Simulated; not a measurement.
Species: H₂OSi, SMILES `O[SiH]` (charge 0, multiplicity 3).

Question: Give a relaxed geometry from PBE0-D3(BJ)/def2-TZVP.

Answer: One answer among several that fit: the end point of this relaxation (other conformers can exist; outside a Z-matrix the atoms follow the SMILES, hydrogens last).
Cartesian coordinates (Å) in one orientation:
```xyz
4

O     -0.872    -0.118     0.386
Si     0.610     0.578     0.153
H     -1.472    -0.106    -0.364
H      1.735    -0.354    -0.175
```
